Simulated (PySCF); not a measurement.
C2H9BS, charge -1, doublet, at the geometry of the source list (a state made from the parent by changing its charge; the spin is typed, not shown lowest) (in this run its highest filled SCF level lies above zero, so its values depend strongly on the basis, on diffuse functions most of all); PySCF with R2SCAN/6-31G.

Input for PySCF:
```python
from pyscf import gto, scf, dft

mol = gto.Mole()
mol.atom = '''
    B     1.34730000    0.34640000    1.03610000
    H     1.99600000   -0.59890000    1.33940000
    H     1.67340000    0.85920000    0.01360000
    H     1.16240000    1.10420000    1.92870000
    C    -0.10590000   -1.39340000   -0.81770000
    S    -0.43980000   -0.40620000    0.67400000
    C    -1.26640000    1.00750000   -0.12020000
    H     0.46300000   -0.79850000   -1.52590000
    H    -1.04480000   -1.72520000   -1.24930000
    H     0.48310000   -2.24900000   -0.50420000
    H    -0.61780000    1.42270000   -0.88580000
    H    -1.43840000    1.74880000    0.65330000
    H    -2.21200000    0.68250000   -0.54200000
'''
mol.basis = '6-31g'
mol.charge = -1
mol.spin = 1
mol.verbose = 4
mol.build()

mf = dft.UKS(mol)
mf.xc = 'r2scan'
mf.kernel()
mf.analyze()
```

Question: Write the output that PySCF gives for this input, abridged.

Answer: 
```
PySCF version 2.14.0

[INPUT] verbose = 4
[INPUT] num. atoms = 13
[INPUT] num. electrons = 43
[INPUT] charge = -1
[INPUT] spin (= nelec alpha-beta = 2S) = 1
[INPUT] symmetry False subgroup None
[INPUT] Mole.unit = angstrom
[INPUT] Symbol           X                Y                Z      unit          X                Y                Z       unit  Magmom
[...]
nuclear repulsion = 173.778849653928
number of shells = 40
number of NR pGTOs = 148
number of NR cGTOs = 58
basis = 6-31g
ecp = {}

******** <class 'pyscf.dft.uks.UKS'> ********
method = UKS
initial guess = minao
damping factor = 0
level_shift factor = 0
DIIS = <class 'pyscf.scf.diis.CDIIS'>
diis_start_cycle = 1
diis_space = 8
diis_damp = 0
SCF conv_tol = 1e-09
SCF conv_tol_grad = None
SCF max_cycles = 50
direct_scf = True
direct_scf_tol = 1e-13
number electrons alpha = 22  beta = 21
XC library pyscf.dft.libxc version 7.1.2
    S. Lehtola, C. Steigemann, M. J. T. Oliveira, and M. A. L. Marques,  SoftwareX 7, 1–5 (2018)
XC functionals = r2scan
    J. W. Furness, A. D. Kaplan, J. Ning, J. P. Perdew, and J. Sun,  J. Phys. Chem. Lett. 11, 8208–8215 (2020)
    J. W. Furness, A. D. Kaplan, J. Ning, J. P. Perdew, and J. Sun,  J. Phys. Chem. Lett. 11, 9248–9248 (2020)
    J. W. Furness, A. D. Kaplan, J. Ning, J. P. Perdew, and J. Sun,  J. Phys. Chem. Lett. 11, 8208–8215 (2020)
    J. W. Furness, A. D. Kaplan, J. Ning, J. P. Perdew, and J. Sun,  J. Phys. Chem. Lett. 11, 9248–9248 (2020)
radial grids:
    Treutler-Ahlrichs [JCP 102, 346 (1995); DOI:10.1063/1.469408] (M4) radial grids

becke partition: Becke, JCP 88, 2547 (1988); DOI:10.1063/1.454033
pruning grids: <function nwchem_prune>
grids dens level: 3
symmetrized grids: False
atomic radii adjust function: <function treutler_atomic_radii_adjust>
small_rho_cutoff = 0
Set gradient conv threshold to 3.16228e-05
tot grids = 149440
init E= -504.4502111588

cycle= 1 E= -504.256094659466  delta_E= 0.194  |g|= 0.387  |ddm|= 4.13
cycle= 2 E= -504.230084575524  delta_E= 0.026  |g|= 0.455  |ddm|= 3.43
cycle= 3 E= -504.361728732939  delta_E= -0.132  |g|= 0.0356  |ddm|= 1.92
cycle= 4 E= -504.362411563422  delta_E= -0.000683  |g|= 0.0193  |ddm|= 0.197
cycle= 5 E= -504.362652632825  delta_E= -0.000241  |g|= 0.00393  |ddm|= 0.0943
cycle= 6 E= -504.362655774115  delta_E= -3.14e-06  |g|= 0.00344  |ddm|= 0.0742
cycle= 7 E= -504.36266334931  delta_E= -7.58e-06  |g|= 0.00034  |ddm|= 0.0377
cycle= 8 E= -504.362663459695  delta_E= -1.1e-07  |g|= 0.000105  |ddm|= 0.00318
cycle= 9 E= -504.362663472181  delta_E= -1.25e-08  |g|= 2.6e-05  |ddm|= 0.00109
cycle= 10 E= -504.362663473286  delta_E= -1.11e-09  |g|= 1.06e-05  |ddm|= 0.000598
cycle= 11 E= -504.362663473387  delta_E= -1e-10  |g|= 8.84e-06  |ddm|= 0.000211
Extra cycle  E= -504.362663473348  delta_E= 3.89e-11  |g|= 1.25e-05  |ddm|= 0.000138
converged SCF energy = -504.362663473348  <S^2> = 0.75215908  2S+1 = 2.0021579
**** SCF Summaries ****
Total Energy =                        -504.362663473347766
Nuclear Repulsion Energy =             173.778849653928347
One-electron Energy =                -1044.219588092542153
Two-electron Energy =                  366.078074965266012
Two-electron Coulomb Energy =          410.253935178006145
DFT Exchange-Correlation Energy =      -44.175860212740147
**** MO energy ****
                             alpha | beta                alpha | beta
[...]
To work with the spin densities directly, `use mulliken_meta_spin()` only printing them here.

 ** Mulliken spin pop alpha/beta on meta-lowdin orthogonal AOs **
 ** Mulliken Spin Density (per AO)  **
spin_pop of  0 B 1s       -0.00000
spin_pop of  0 B 2s       -0.00328
spin_pop of  0 B 3s       -0.00001
spin_pop of  0 B 2px      -0.01110
spin_pop of  0 B 2py      -0.00422
spin_pop of  0 B 2pz      -0.00145
spin_pop of  0 B 3px      -0.00003
spin_pop of  0 B 3py       0.00003
spin_pop of  0 B 3pz       0.00006
spin_pop of  1 H 1s        0.00900
spin_pop of  1 H 2s       -0.00002
spin_pop of  2 H 1s       -0.00076
spin_pop of  2 H 2s        0.00000
spin_pop of  3 H 1s        0.00694
spin_pop of  3 H 2s        0.00005
spin_pop of  4 C 1s       -0.00000
spin_pop of  4 C 2s        0.09100
spin_pop of  4 C 3s        0.00482
spin_pop of  4 C 2px       0.00811
spin_pop of  4 C 2py       0.04035
spin_pop of  4 C 2pz       0.06113
spin_pop of  4 C 3px       0.00021
spin_pop of  4 C 3py       0.00664
spin_pop of  4 C 3pz       0.00596
spin_pop of  5 S 1s       -0.00000
spin_pop of  5 S 2s       -0.00000
spin_pop of  5 S 3s        0.00354
spin_pop of  5 S 4s        0.00070
spin_pop of  5 S 2px       0.00001
spin_pop of  5 S 2py       0.00003
spin_pop of  5 S 2pz      -0.00000
spin_pop of  5 S 3px       0.08321
spin_pop of  5 S 3py       0.33032
spin_pop of  5 S 3pz       0.01108
spin_pop of  5 S 4px       0.01290
spin_pop of  5 S 4py       0.05666
spin_pop of  5 S 4pz       0.00483
spin_pop of  6 C 1s       -0.00000
spin_pop of  6 C 2s        0.09317
spin_pop of  6 C 3s        0.00486
spin_pop of  6 C 2px       0.02681
spin_pop of  6 C 2py       0.06593
spin_pop of  6 C 2pz       0.01852
spin_pop of  6 C 3px       0.00530
spin_pop of  6 C 3py       0.00639
spin_pop of  6 C 3pz       0.00112
spin_pop of  7 H 1s        0.01749
spin_pop of  7 H 2s        0.00461
spin_pop of  8 H 1s        0.00690
spin_pop of  8 H 2s        0.00465
spin_pop of  9 H 1s       -0.00803
spin_pop of  9 H 2s        0.00446
spin_pop of  10 H 1s        0.01749
spin_pop of  10 H 2s        0.00464
spin_pop of  11 H 1s       -0.00805
spin_pop of  11 H 2s        0.00479
spin_pop of  12 H 1s        0.00737
spin_pop of  12 H 2s        0.00489
 ** Mulliken Spin Density (per atom)  **
spin density of  0 B =     -0.02001
spin density of  1 H =      0.00899
spin density of  2 H =     -0.00076
spin density of  3 H =      0.00699
spin density of  4 C =      0.21822
spin density of  5 S =      0.50327
spin density of  6 C =      0.22210
spin density of  7 H =      0.02210
spin density of  8 H =      0.01155
spin density of  9 H =     -0.00357
spin density of  10 H =      0.02213
spin density of  11 H =     -0.00326
spin density of  12 H =      0.01226
 ** Mulliken pop alpha/beta on meta-lowdin orthogonal AOs **
 ** Mulliken pop       alpha | beta **
In total            22.00000 | 21.00000
 ** Mulliken atomic charges   ( Nelec_alpha | Nelec_beta ) **
charge of  0B =     -0.53862  (     2.75930      2.77932 )
charge of  1H =     -0.03018  (     0.51958      0.51060 )
charge of  2H =     -0.04302  (     0.52113      0.52189 )
charge of  3H =     -0.02867  (     0.51783      0.51084 )
charge of  4C =     -0.51196  (     3.36509      3.14687 )
charge of  5S =      0.15002  (     8.17662      7.67336 )
charge of  6C =     -0.51276  (     3.36743      3.14533 )
charge of  7H =      0.07632  (     0.47289      0.45079 )
charge of  8H =      0.07492  (     0.46832      0.45677 )
charge of  9H =      0.10733  (     0.44455      0.44812 )
charge of  10H =      0.07593  (     0.47310      0.45097 )
charge of  11H =      0.10659  (     0.44507      0.44833 )
charge of  12H =      0.07409  (     0.46909      0.45683 )

WARN: System has nonzero charge -1; the dipole moment is origin-dependent.
Location of origin: [0. 0. 0.]

Dipole moment(X, Y, Z, Debye): -2.02320,  0.17035, -4.01200
```
